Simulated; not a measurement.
Results of a calculation; reference values are marked as such.
Fl I, configuration [Rn] 5f14 6d10 7s2 7p2 (a chosen configuration; the ground configuration is not known). Level of theory: Dirac Kohn-Sham, LDA (Slater exchange, Perdew-Wang correlation), spin-unpolarised, spherical densities, point nucleus; open shells fill j = l - 1/2 first (a radial shooting solver on a logarithmic mesh with Libxc functionals).

Normalised radial functions P(r) = r R(r) (large component), r in bohr:

```
   r/bohr * 7p1/2 (the largest magnitude, 0.668, reaches the edge; | marks zero)
0.0008552                             |*
 0.001004                             |*
 0.001187                             |*
 0.001404                             |*
 0.001648                             |*
 0.001949                             |*
 0.002306                             |*
 0.002706                             |*
 0.003201                             | *
 0.003787                             | *
 0.004444                             | *
 0.005257                             | *
 0.006219                             | *
 0.007298                             |  *
 0.008633                             |  *
  0.01021                             |  *
  0.01198                             |  *
  0.01418                             |  *
  0.01677                             |  *
  0.01968                             |  *
  0.02328                             | *
  0.02754                             | *
  0.03232                             *
  0.03823                            *|
  0.04522                           * |
  0.05307                         *   |
  0.06277                         *   |
  0.07426                         *   |
  0.08714                          *  |
   0.1031                             *
   0.1219                             |  *
   0.1431                             |    *
   0.1693                             |     *
   0.2002                             |   *
    0.235                             |*
    0.278                         *   |
   0.3288                     *       |
   0.3859                     *       |
   0.4565                         *   |
     0.54                             |  *
   0.6337                             |         *
   0.7496                             |            *
   0.8867                             |          *
    1.041                             |   *
    1.231                       *     |
    1.456              *              |
    1.709      *                      |
    2.021  *                          |
    2.391  *                          |
    2.806    *                        |
    3.319        *                    |
    3.927             *               |
    4.608                  *          |
    5.451                      *      |
    6.448                         *   |
    7.567                           * |
    8.951                            *|
    10.59                             *
    12.43                             *
     14.7                             *
```

7p1/2: eigenvalue -5.171 eV, 5 radial nodes at r = 0.0340, 0.105, 0.240, 0.502, 1.12 bohr, <r> = 2.80 bohr, 90 % of the charge inside 4.25 bohr.

Timing: the run behind this took 0.23 s (wall time) on one thread of Arm Neoverse V2. The host was shared with other jobs, which can slow a run.
